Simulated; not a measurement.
Polarisability of the calcium ion Ca+, [Ar] 4s1, at imaginary frequency. All-electron calculation, scalar-relativistic Kohn-Sham, exchange-only LDA, spin-polarised, spherical densities, finite nucleus; open shells are filled with parallel spins first; Fermi nuclear charge, rms radius 3.4776 fm. Program: a radial shooting solver on a logarithmic mesh with Libxc functionals. Response by self-consistent Sternheimer equations with the Hartree and adiabatic exchange-only LDA kernel, the relativistic mass of each level held fixed and spin-orbit coupling left out.

w (hartree)  alpha1(iw) (bohr^3)  alpha2(iw) (bohr^5)
0.00266                    72.06                 1250
0.0143                     71.11                 1171
0.0360                     66.24                909.8
0.0697                     54.34                637.4
0.118                      37.74                461.4
0.186                      23.16                330.9
0.280                      13.71                219.8
0.413                      8.373                133.4
0.605                      5.379                75.27
0.892                      3.522                40.34
1.35                       2.186                20.60
2.12                       1.181                9.716
3.59                      0.5196                3.898
6.94                      0.1749                1.153
17.5                     0.03822               0.1913

Static values: alpha1 = 72.10 bohr^3 (10.68 angstrom^3; uncoupled 91.77), alpha2 = 1253 bohr^5, alpha3 = 10750 bohr^7. C6 = 506.5, C8 = 35050, triple-dipole C9 = 26190 atomic units. One-pole (London) frequency 4 C6 / (3 alpha1^2) = 0.130 hartree, against 0.327 for minus the highest occupied eigenvalue.

The run behind this took 0.82 s of wall time on one thread (processor not recorded).
